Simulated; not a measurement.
Reaction (substitution at a C–C bond): `CCC(C)(C)CC` + `C[NH][Hf]([Cl])([O]C)[N](C)C` → `C[O][Hf]([Cl])([N](C)C)[N](C)C` + `CCC(C)(C)C`

Program: an electronic-structure code. Geometries: PBE0-D4/def2-TZVP. ΔE: electronic, gas phase. CCSD(T)/CBS is the MP2 limit (def2-TZVPP, def2-QZVPP) plus CCSD(T) − MP2 in def2-TZVPP, frozen cores. Functionals use def2-TZVPP. HSE06 is defined as in plane-wave codes. def2 core potentials past Kr. For Hf outer-core shells are correlated without core-valence functions, which leaves a few kJ/mol of doubt a bond. One conformer a species, not always the lowest.

```tsv
level	ΔE (eV)
PBE-D4	0.16
revPBE-D4	0.15
HSE06-D4	0.18
ωB97M-V	0.20
BLYP	0.15
MP2/def2-TZVPP	0.16
CCSD/def2-TZVPP	0.18
HF/CBS(def2)	0.20
```

(1) What does CCSD(T)/CBS give? (Best estimate.)

Largest T1 diagnostic among the species: 0.014.

## Answers

(1) Computed: +0.20 eV. The listed levels differ from it by -0.04, -0.05, -0.02, 0.00, -0.05, -0.04, -0.02, 0.00 eV.

From BLYP to BHLYP (50 % exact exchange), in def2-TZVPP and without D4, ΔE moves by +0.04 eV. In def2-TZVPP, CCSD(T) changes the Hartree–Fock value by −0.04 eV (the triples alone add −0.02 eV) and MP2 changes it by −0.04 eV. At CCSD(T), def2-SVP lies −0.09 eV from the extrapolated value and def2-TZVPP −0.04 eV.

CCSD(T)/CBS has its own doubt, a few kJ/mol and more with outer-core shells, so smaller differences from it don't rank the levels.

Wall-clock times of runs on species here (20 to 25 atoms): HSE06-D4/def2-TZVPP single point, 6 s on one NVIDIA H100 GPU, with 3 threads; PBE0-D4/def2-TZVP relaxation (4 runs), 6 s to 5.1 min each on one NVIDIA H100 GPU, with 2 to 4 threads. The processor was AMD EPYC 7R13 (where recorded). Some hosts and some GPUs were shared with other jobs. The program was a development build.
